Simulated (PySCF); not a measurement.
bromotrifluoromethane (CBrF3), singlet, at a GFN2-xTB geometry. Base run: TPSS/def2-SVP in PySCF.

Geometry (Å):
```xyz
5

F     -1.2552    -0.5902    -1.1073
C     -0.8179     0.0196    -0.0229
F     -1.3153    -0.5871     1.0370
F     -1.2407     1.2686    -0.0366
Br     1.1202    -0.0269     0.0314
```
All else is at PySCF's defaults.
Base energy -2911.15134 Eh.

Each row names what was changed in the base input (with any setting that the change needs).

| change | ΔE vs base (kcal/mol) | <S^2> | SCF cycles | outcome |
|---|---|---|---|---|
| base | 0.000 | 0.000 | 9 | converged |
| charge = 0; multiplicity = 3 | - | - | 50 | not converged |
| charge = 1; multiplicity = 4; reference = restricted open-shell | - | - | 50 | not converged |
| charge = 1; multiplicity = 4 | 409.8 | 3.753 | 14 | converged |
| charge = 0; multiplicity = 5 | 409.3 | 6.004 | 29 | converged |
| reference = unrestricted | 0.000 | 0.000 | 9 | converged |
| charge = -1; multiplicity = 2 | 49.95 | 0.753 | 10 | converged |
| charge = 0; multiplicity = 5; reference = restricted open-shell | - | - | 50 | not converged |
| charge = 2; multiplicity = 1 | - | - | 50 | not converged |
| charge = 1; multiplicity = 2 | 268.9 | 0.752 | 42 | converged |

Open shells are given as the SCF converged; they aren't shown to be the lowest states, and a large step between rows can be another state.

All states are at the same geometry, so the differences are vertical. Another spin state of an ion may lie lower. Anions depend strongly on diffuse functions, and one that lies above the neutral species isn't bound at this level. A row whose <S^2> is well above S(S+1) is a mixture of spin states.
